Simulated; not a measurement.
Results of a calculation; reference values are marked as such.
Species: At+. Configuration: [Hg] 6p4 (the NIST ground configuration). Level of theory: Dirac Kohn-Sham, exchange-only PBE, spin-unpolarised, spherical densities, finite nucleus; open shells fill j = l - 1/2 first; Fermi nuclear charge, rms radius 5.5391 fm (a radial shooting solver on a logarithmic mesh with Libxc functionals).

Normalised radial functions P(r) = r R(r) (large component), r in bohr:

r,6s1/2
0.00126,0.0497
0.001708,0.0602
0.002314,0.0716
0.003137,0.0829
0.004251,0.0925
0.005761,0.0974
0.007871,0.0931
0.01067,0.0743
0.01446,0.0362
0.01959,-0.0219
0.02655,-0.0902
0.03599,-0.1419
0.04877,-0.1353
0.0661,-0.0385
0.08958,0.1187
0.1214,0.2107
0.1645,0.0950
0.223,-0.1784
0.3022,-0.2894
0.4096,-0.0056
0.5551,0.3886
0.7523,0.3524
1.028,-0.2064
1.393,-0.7371
1.888,-0.8276
2.559,-0.5506
3.467,-0.2303
4.699,-0.0581
6.369,-0.0077
8.632,-0.0004

6s1/2: eigenvalue -26.272 eV, 5 radial nodes at r = 0.0177, 0.0715, 0.184, 0.411, 0.931 bohr, <r> = 1.94 bohr, 90 % of the charge inside 2.79 bohr.

The run behind this took 0.18 s of wall time on one thread (processor not recorded).
